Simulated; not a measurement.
Species: Dy2+. Configuration: [Xe] 4f10.

Method: Dirac Kohn-Sham, PBEsol, spin-unpolarised, spherical densities, point nucleus; open shells are shared between the two j in proportion to 2j + 1; computed with a radial shooting solver on a logarithmic mesh with Libxc functionals.

Energy parts (Ry):
| part | energy |
|---|---|
| total | -24327.1040 |
| kinetic | 26687.8254 |
| electron-nucleus | -59934.0383 |
| Hartree | 9439.3128 |
| exchange-correlation | -520.2038 |

Orbitals (lengths in bohr, moments of r in powers of bohr):
orbital	occ.	eigenvalue (Ry)	<1/r>	small-component weight
1s1/2	2	-3939.163	74.57	6.07e-02
2s1/2	2	-656.4822	17.86	1.35e-02
2p1/2	2	-624.4202	17.83	1.35e-02
2p3/2	4	-565.6379	15.62	1.25e-02
3s1/2	2	-146.8960	6.523	4.31e-03
3p1/2	2	-132.9140	6.439	4.25e-03
3p3/2	4	-120.7082	5.874	3.95e-03
3d3/2	4	-96.67446	5.757	3.84e-03
3d5/2	6	-94.00829	5.618	3.75e-03
4s1/2	2	-29.85383	2.728	1.38e-03
4p1/2	2	-24.34182	2.620	1.30e-03
4p3/2	4	-21.60974	2.425	1.19e-03
4d3/2	4	-12.53573	2.204	1.02e-03
4d5/2	6	-12.04122	2.156	9.86e-04
4f5/2	4.28571	-1.29195	1.572	5.72e-04
4f7/2	5.71429	-1.22715	1.547	5.58e-04
5s1/2	2	-4.62850	1.025	2.81e-04
5p1/2	2	-3.14329	0.8996	2.20e-04
5p3/2	4	-2.79438	0.8316	1.93e-04
5d3/2	0	-1.00602	0.5300	7.82e-05
5d5/2	0	-0.98127	0.5170	7.46e-05
6s1/2	0	-1.05302	0.3743	4.56e-05

The highest occupied level is 4f7/2 at -16.696 eV. Summed over all electrons, <r^2> = 38.27 bohr^2, which gives a Langevin (diamagnetic) susceptibility term of -30.3 x 10^-6 cm^3/mol.

The run behind this took 0.24 s on one thread of Arm Neoverse N1. The host was shared, so the time is rough.
